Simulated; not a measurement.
Pu V, configuration [Hg] 5f4 6p5 6f1 (not the ground configuration). Calculated with a radial shooting solver on a logarithmic mesh with Libxc functionals: scalar-relativistic Kohn-Sham, MS2 meta-GGA, spin-unpolarised, spherical densities, finite nucleus; meta-GGA in the generalised Kohn-Sham scheme; Fermi nuclear charge, rms radius 5.8948 fm.

Normalised radial functions P(r) = r R(r), r in bohr:

```
   r/bohr * 5d, o 6p, + 5f (the largest magnitude, 1.25, reaches the edge; | marks zero, & curves that meet)
 0.003075                             &
 0.004235                             &o
 0.005832                             &o
 0.007968                             &o
  0.01097                             & o
  0.01511                             +* o
  0.02081                             +*  o
  0.02866                             +  *o
  0.03915                             +  o *
  0.05392                             |&      *
  0.07425                          o  | +        *
   0.1023                        o    |   +     *
   0.1408                          o  |  *    +
   0.1924                    *        |   o     +
   0.2649             *               |      o  +
   0.3648                      *      |o  +
   0.5024                    o +      |            *
   0.6919            +        o       |                          *
   0.9528        +                    |     o                 *
    1.302           +                 |           *      o
    1.793                 +           |   *             o
    2.469                        +    |*       o
      3.4                            +* o
    4.682                             &
    6.396                             &
    8.808                             &
    12.13                             &
```

5d: eigenvalue -156.78 eV, 2 radial nodes at r = 0.152, 0.412 bohr, <r> = 0.837 bohr, 90 % of the charge inside 1.21 bohr. 6p: eigenvalue -66.138 eV, 4 radial nodes at r = 0.0578, 0.164, 0.376, 0.846 bohr, <r> = 1.63 bohr, 90 % of the charge inside 2.32 bohr. 5f: eigenvalue -49.207 eV, 1 radial node at r = 0.418 bohr, <r> = 1.20 bohr, 90 % of the charge inside 1.87 bohr.

Cost: the run behind this took 0.25 s of wall time on one thread (processor not recorded).
